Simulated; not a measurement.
Relaxation path of [InH3F]− (start shape: square pyramidal with the centre at the apex). Calculation: PBE/def2-TZVPD with def2 ECPs, restricted.

```xyz
5

In    -0.0478     0.0000     0.6156
F      1.7818     0.0000    -0.2375
H     -0.0478     1.5906    -0.1260
H     -1.6384     0.0000    -0.1260
H     -0.0478    -1.5906    -0.1260
```
Charge -1, spin multiplicity 1.

Energy above the end point at the optimiser's evaluations (trial steps that it rejected included):

```json
[
 {"evaluation": "1", "kcal/mol": "75.91"},
 {"evaluation": "2", "kcal/mol": "50.06"},
 {"evaluation": "3", "kcal/mol": "35.70"},
 {"evaluation": "4", "kcal/mol": "26.49"},
 {"evaluation": "5", "kcal/mol": "18.69"},
 {"evaluation": "6", "kcal/mol": "10.80"},
 {"evaluation": "7", "kcal/mol": "4.34"},
 {"evaluation": "8", "kcal/mol": "0.59"},
 {"evaluation": "9", "kcal/mol": "0.00"},
 {"evaluation": "10", "kcal/mol": "0.00"}
]
```

Distances along the way (Å):

```
evaluation  In1–F2  In1–H3  In1–H5
----------  ------  ------  ------
1             2.02    1.75    1.75
2             2.08    1.79    1.79
4             2.14    1.84    1.84
6             2.14    1.82    1.82
8             2.10    1.79    1.79
10            2.08    1.79    1.79
```

Outcome: the intended bonds are there, in a shape that is tetrahedral; minimum (C3v).
